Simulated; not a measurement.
The helium ion He+, configuration 1s0.5 2p0.5 (fractional occupations, a model configuration).

Method: scalar-relativistic Kohn-Sham, SOGGA, spin-unpolarised, spherical densities, point nucleus; without spin polarisation the odd electron is poorly described; computed with a radial shooting solver on a logarithmic mesh with Libxc functionals.

Energy parts (eV):
| part | energy |
|---|---|
| total | -32.983 |
| kinetic | 32.760 |
| electron-nucleus | -66.596 |
| Hartree | 8.138 |
| exchange-correlation | -7.285 |

Orbitals (lengths in bohr, moments of r in powers of bohr):
| orbital | occ. | eigenvalue (eV) | <r^2> | <1/r> |
|---|---|---|---|---|
| 1s | 0.5 | -46.2562 | 0.7437 | 2.026 |
| 2p | 0.5 | -7.5353 | 10.83 | 0.4218 |

The highest occupied level is 2p at -7.535 eV. Summed over all electrons, <r^2> = 5.786 bohr^2, which gives a Langevin (diamagnetic) susceptibility term of -4.58 x 10^-6 cm^3/mol.

The run behind this took 0.07 s of wall time on one thread (processor not recorded).
